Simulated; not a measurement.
The holmium ion Ho3+, 64 electrons, occupied as [Kr] 4d10 4f10 5s2 5p4 6s2 (not the ground configuration).

All-electron calculation, scalar-relativistic Kohn-Sham, r2SCAN, spin-polarised, spherical densities, finite nucleus; open shells are filled with parallel spins first (spin-orbit coupling, left out, can overturn this in heavy ions); meta-GGA in the generalised Kohn-Sham scheme; Fermi nuclear charge, rms radius 5.2022 fm. Program: a radial shooting solver on a logarithmic mesh with Libxc functionals.

Energy parts (hartree):
total: -12612.5545
kinetic: 13639.1429
electron-nucleus: -30805.3958
Hartree: 4822.9436
exchange-correlation: -269.2452

Orbitals (lengths in bohr, moments of r in powers of bohr; <r^-3> diverges for s and p1/2; r(max) is where P^2 peaks):
orbital  occ.  eigenvalue (hartree)   r(max)  <r^-3>      <r^2>
1s up       1             -2043.779  0.01311       -  0.0005884
1s down     1             -2043.769  0.01311       -  0.0005884
2s up       1             -344.0896  0.07458       -   0.009167
2s down     1             -344.0876  0.07458       -   0.009167
2p up       3             -304.9119  0.06061   13550   0.007443
2p down     3             -304.9053  0.06061   13550   0.007443
3s up       1             -78.50565   0.2110       -    0.06025
3s down     1             -78.42022   0.2110       -    0.06018
3p up       3             -66.47228   0.2076    2909    0.06065
3p down     3             -66.38515   0.2075    2914    0.06056
3d up       5             -51.18558   0.1698   386.1    0.05079
3d down     5             -51.11678   0.1697   386.8    0.05068
4s up       1             -17.09018   0.4838       -     0.3036
4s down     1             -16.90114   0.4839       -     0.3037
4p up       3             -13.10776   0.5053   650.8     0.3434
4p down     3             -12.92041   0.5054   648.9     0.3434
4d up       5              -7.70435   0.5228   72.91     0.4106
4d down     5              -7.51463   0.5228   72.75     0.4102
5s up       1              -3.47118    1.115       -      1.677
5s down     1              -3.26212    1.118       -      1.710
5p up       3              -2.45618    1.247   99.23      2.187
5p down     1              -2.27618    1.258   93.99      2.288
4f up       7              -1.80684   0.5199   10.70     0.7297
4f down     3              -1.61549   0.5209   10.60     0.7540
5d up       0              -1.20236    1.582   7.136      4.051
5d down     0              -1.10248    1.651   5.986      4.555
6s up       1              -1.02419    2.630       -      8.827
6s down     1              -1.00775    2.669       -      9.128
6p up       0              -0.77238    3.021   18.93      11.51
6p down     0              -0.76019    3.092   18.98      11.90
5f up       0              -0.36618    3.117  0.4816      14.14
5f down     0              -0.36189    3.333  0.4207      15.38

The highest occupied level is 6s down at -27.422 eV. The configuration is held as typed, so some empty levels lie below it. The spin density at the nucleus is 4.20 e/bohr^3 (1s -2.13, 2s 0.32, 3s -13.86, 4s 7.14, 5s 8.55, 6s 4.18). The electron density at the nucleus is 8.472e+05 e/bohr^3 (large components only). Spin moment in Bohr magnetons: 6. The density falls to 0.001 e/bohr^3 at r = 4.25 bohr. Summed over all electrons, <r^2> = 45.39 bohr^2, which gives a Langevin (diamagnetic) susceptibility term of -35.9 x 10^-6 cm^3/mol.

Run time: the calculation behind this took 0.36 s of wall time on one thread (processor not recorded).
